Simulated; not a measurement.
Coupled-cluster diagnostics for the cluster FeCl₃.

Geometry of the doublet (PBE-D4/def2-SVP):

```xyz
4

Fe   -0.0572   -0.0562    0.0063
Cl    1.3549   -0.2591    1.5469
Cl    0.3485   -0.9857   -1.8428
Cl   -1.6463    1.3010    0.2896
```

Correlated methods freeze 20 core orbitals; core or outer-core shells of Fe are correlated, in sets that lack core-valence functions. In CCSD on the charge 0 quartet the largest single amplitude is 0.46, so its Hartree–Fock determinant may place the open shell otherwise than the density functionals do. The structure comes from a short search, and lower isomers may exist.

Geometry of the charge 0 quartet (PBE-D4/def2-SVP):

Cartesian coordinates in Å:
```
Fe -0.109 0.103 -0.017
Cl 1.400 -1.328 0.221
Cl -1.039 0.521 1.833
Cl -0.252 0.704 -2.037
```

Geometry of the charge 0 sextet (PBE-D4/def2-SVP):

```tsv
atom	x (Å)	y (Å)	z (Å)
Fe1	0.002	0.002	0.003
Cl2	0.614	1.510	-1.404
Cl3	1.286	-1.676	0.409
Cl4	-1.902	0.164	0.992
```

Problem. Estimate the CCSD(T) correlation energy, the shares of MP2 and (T), T1 and the reference's ⟨S²⟩ for: charge 0, quartet, own geometry in def2-SVP; charge 0, sextet, own geometry in def2-SVP; and the rough time on 4 threads of Intel Xeon Platinum 8559C on a shared host.

Solution. 
```tsv
state	basis	correlation (eV)	MP2 share (%)	(T) share (%)	T1	⟨S²⟩ (pure)	wall time	remarks
charge 0, quartet, own geometry	def2-SVP	-20.023	87.8	3.4	0.072	4.72 (3.75)	13 s	large T1 (0.072), spin-contaminated (⟨S²⟩ 4.72)
charge 0, sextet, own geometry	def2-SVP	-19.855	89.3	3.2	0.036	8.77 (8.75)	6 s	–
```
Customary marks for T1 are 0.02 (closed shells), 0.045 (open shells) and about 0.05 (3d metals). T1 exceeds 0.02 in 2 of 2 rows and 0.045 in 1; the higher it lies, the less the single-reference result can be trusted.
